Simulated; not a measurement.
Values are calculated unless marked as measured or tabulated.
Numerical settings for neutral neptunium, [Rn] 5f4 6d1 7s2. Level of theory: Dirac Kohn-Sham, BLYP, spin-unpolarised, spherical densities, finite nucleus; open shells fill j = l - 1/2 first; Fermi nuclear charge, rms radius 5.7436 fm (a radial shooting solver on a logarithmic mesh with Libxc functionals). The defaults (mesh step 0.008 in ln r, mesh end at 40 bohr or more with all orbitals vanishing there, Anderson mixing 0.5 over 9 steps, residual threshold near 1e-9 with the energy settled to 1e-9 hartree or 1e-11 of itself, here a cap of 83 iterations) give E = -28861.402 hartree and 6d3/2 at -2.315 eV in 15 iterations. Run on one thread of a shared host, so times are rough (Arm Neoverse V2): 0.19 s of CPU time, 0.19 s wall, 15 iterations on 2440 mesh points. Changes against that run (0 stands for a change within the tolerance of the run):

[
 {"setting": "mesh step in ln r 0.03", "iterations": "15", "converged": "yes", "E (mhartree)": "+0.0246", "e(6d3/2) (meV)": "0", "CPU (s)": "0.06"},
 {"setting": "mesh step in ln r 0.005", "iterations": "16", "converged": "yes", "E (mhartree)": "0", "e(6d3/2) (meV)": "0", "CPU (s)": "0.31"},
 {"setting": "mesh step in ln r 0.2", "iterations": "4", "converged": "no", "E (mhartree)": "diverged", "e(6d3/2) (meV)": "-", "CPU (s)": "0.01"},
 {"setting": "residual threshold 1e-05", "iterations": "11", "converged": "yes", "E (mhartree)": "0", "e(6d3/2) (meV)": "-0.0761", "CPU (s)": "0.16"},
 {"setting": "residual threshold 0.01", "iterations": "9", "converged": "yes", "E (mhartree)": "0", "e(6d3/2) (meV)": "+2.3", "CPU (s)": "0.15"},
 {"setting": "mixing 1.5", "iterations": "16", "converged": "yes", "E (mhartree)": "0", "e(6d3/2) (meV)": "0", "CPU (s)": "0.21"},
 {"setting": "linear mixing, mixing 0.8", "iterations": "83", "converged": "no", "E (mhartree)": "+5.62e+03", "e(6d3/2) (meV)": "-4.73e+04", "CPU (s)": "1.9"},
 {"setting": "linear mixing, mixing 0.2", "iterations": "83", "converged": "no", "E (mhartree)": "0", "e(6d3/2) (meV)": "0", "CPU (s)": "0.7"},
 {"setting": "mixing history 3", "iterations": "18", "converged": "yes", "E (mhartree)": "0", "e(6d3/2) (meV)": "0", "CPU (s)": "0.22"},
 {"setting": "iteration cap 8", "iterations": "8", "converged": "no", "E (mhartree)": "0", "e(6d3/2) (meV)": "+2.3", "CPU (s)": "0.12"}
]

No run marked as converged misses the energy by more than 1 mhartree. A mesh that ends early acts as a hard wall.
